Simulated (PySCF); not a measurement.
Constitutional and geometric isomers with formula CH3BO2. All species are isolated molecules in the gas phase. One relaxed conformer stands for each flexible species; it need not be the lowest. Strings in code marks are SMILES.

All values below come from PBE-D3(BJ)/def2-TZVP // B3LYP-D3(BJ)/def2-TZVP (PySCF). Delta-SCF ions had no search for a lower state. Excitations are Tamm–Dancoff values on a coarser integration grid. The basis has no diffuse functions, so Rydberg states are missing or too high.

```
species                         HOMO (eV)  T1 excitation (TDA) (eV)  vertical ionisation energy (Delta-SCF) (eV)
-----------------------------  ----------  ------------------------  -------------------------------------------
`COB=O`                             -7.37                      6.41                                        11.11
`O=COB` (B–O–C–O torsion 29°)       -7.17                      4.29                                   (withheld)
`B=C(O)O`                           -4.77                      1.39                                   (withheld)
`C(B)(=O)O`                    (withheld)                      3.35                                        10.58
```

### Question
Fill in the missing entries.

### Answer

- `O=COB` (B–O–C–O torsion 29°), vertical ionisation energy (Delta-SCF) (eV): 10.81
- `B=C(O)O`, vertical ionisation energy (Delta-SCF) (eV): 8.21
- `C(B)(=O)O`, HOMO (eV): -6.82
